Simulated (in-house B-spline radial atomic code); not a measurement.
Inner levels of fermium as electrons are removed. A shift is the extra binding of the orbital against the neutral atom ([Rn] 5f5/2(6) 5f7/2(6) 7s2). The density at the nucleus is averaged over the nuclear charge. Computed with a radial B-spline atomic code at the basis-set limit: Dirac-Hartree-Fock, jj configuration that fills j = l - 1/2 first, finite nuclei.

A number in brackets counts the electrons of a j subshell.

```csv
ion,configuration,shift of 3d5/2 (eV),shift of 4p1/2 (eV),shift of 2p3/2 (eV),radius of 3d5/2 (bohr),radius of 4p1/2 (bohr),radius of 2p3/2 (bohr),Σ<r²> (bohr²),change of density at nucleus (bohr⁻³)
Fm16+,[Xe] 4f14 5d10 5f5/2(4) 6s2,325.83,323.03,325.71,0.12705,0.27589,0.050913,18.574,3165.1
Fm17+,[Xe] 4f14 5d10 5f5/2(3) 6s2,358.39,354.65,357.82,0.12705,0.27583,0.050914,17.537,3698.6
Fm18+,[Xe] 4f14 5d10 5f5/2(2) 6s2,391.95,387.18,390.92,0.12704,0.27576,0.050915,16.557,4256
Fm19+,[Xe] 4f14 5d10 5f5/2(1) 6s2,426.51,420.58,425,0.12704,0.27568,0.050916,15.629,4837.5
Fm20+,[Xe] 4f14 5d10 6s2,462.04,454.85,460.05,0.12703,0.2756,0.050916,14.749,5442.7
Fm21+,[Xe] 4f14 5d10 6s1,490.81,482.91,489.34,0.12703,0.27555,0.050916,13.496,734.6
Fm22+,[Xe] 4f14 5d10,?,?,?,?,?,?,?,?
Fm23+,[Xe] 4f14 5d3/2(4) 5d5/2(5),560.32,550.24,560.62,0.12701,0.27539,0.050914,11.625,-3656.9
Fm24+,[Xe] 4f14 5d3/2(4) 5d5/2(4),?,?,?,?,?,?,?,?
Fm25+,[Xe] 4f14 5d3/2(4) 5d5/2(3),642.93,629.69,645.87,0.12699,0.27514,0.050911,10.373,-2532.1
Fm26+,[Xe] 4f14 5d3/2(4) 5d5/2(2),?,?,?,?,?,?,?,?
Fm27+,[Xe] 4f14 5d3/2(4) 5d5/2(1),728.26,711.49,734.14,0.12696,0.27487,0.050909,9.1951,-1329.9
Fm28+,[Xe] 4f14 5d3/2(4),771.94,753.26,779.4,0.12694,0.27472,0.050907,8.6318,-699.8
Fm29+,[Xe] 4f14 5d3/2(3),817.55,795.92,826.91,0.12692,0.27461,0.050906,8.1054,3.8
Fm30+,[Xe] 4f14 5d3/2(2),863.85,839.14,875.18,0.12689,0.2745,0.050904,7.5936,727.8
```

Fill in the row of Fm22+.

shift of 3d5/2 (eV): 520.05; shift of 4p1/2 (eV): 511.41; shift of 2p3/2 (eV): 519.14; radius of 3d5/2 (bohr): 0.12702; radius of 4p1/2 (bohr): 0.2755; radius of 2p3/2 (bohr): 0.050915; Σ<r²> (bohr²): 12.281; change of density at nucleus (bohr⁻³): -4190.

Fill in the row of Fm24+.

shift of 3d5/2 (eV): 601.28; shift of 4p1/2 (eV): 589.66; shift of 2p3/2 (eV): 602.87; radius of 3d5/2 (bohr): 0.127; radius of 4p1/2 (bohr): 0.27527; radius of 2p3/2 (bohr): 0.050913; Σ<r²> (bohr²): 10.989; change of density at nucleus (bohr⁻³): -3104.2.

Fill in the row of Fm26+.

shift of 3d5/2 (eV): 685.25; shift of 4p1/2 (eV): 670.3; shift of 2p3/2 (eV): 689.63; radius of 3d5/2 (bohr): 0.12697; radius of 4p1/2 (bohr): 0.27501; radius of 2p3/2 (bohr): 0.05091; Σ<r²> (bohr²): 9.7752; change of density at nucleus (bohr⁻³): -1940.8.

Timing: 16 timed runs behind this needed 0.69 to 2.4 s of wall time each (median 1.1 s), on one thread (processor not recorded).
